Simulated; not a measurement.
Reactions of `FC=NP`.

Program: an electronic-structure code. Geometries: PBE0-D4/def2-TZVP. ΔE: electronic, gas phase. CCSD(T)/CBS is the MP2 limit (def2-TZVPP, def2-QZVPP) plus CCSD(T) − MP2 in def2-TZVPP, frozen cores. This one scheme is used for every species, atoms too. Double bonds are as drawn, so ΔE can hold a change between cis and trans. Open shells (•) are unrestricted, without spin–orbit coupling. Spin–orbit coupling would lower the free atoms: a little for C, F. One conformer a species, not always the lowest.

**Question.** Order these by ΔE at CCSD(T)/CBS, lowest first. (An estimate is asked.)
A. `F/C=N/P` → C• + F• + 3 H• + N• + P•
B. `F/C=N/P` + `O[SiH2]F` → `F[SiH2]OP` + `N=CF`
C. `F/C=N/P` + H₂S → `PS` + `N=CF`
D. `F/C=N/P` + `C1[SiH2]S1` → `P[SiH]1CS1` + `N=CF`

**Answer.** D (-13.5 kcal/mol), C (-7.9 kcal/mol), B (-3.3 kcal/mol), A (+577.8 kcal/mol).

Largest T1 diagnostic: 0.014, for `F/C=N/P`.

Wall times of runs on species here: CCSD(T)/def2-QZVPP single point (3 runs), 8 s to 5.7 min each. They ran on 2 threads of Arm Neoverse V1 or Arm Neoverse V2 (where recorded). Some shared hosts; development build.
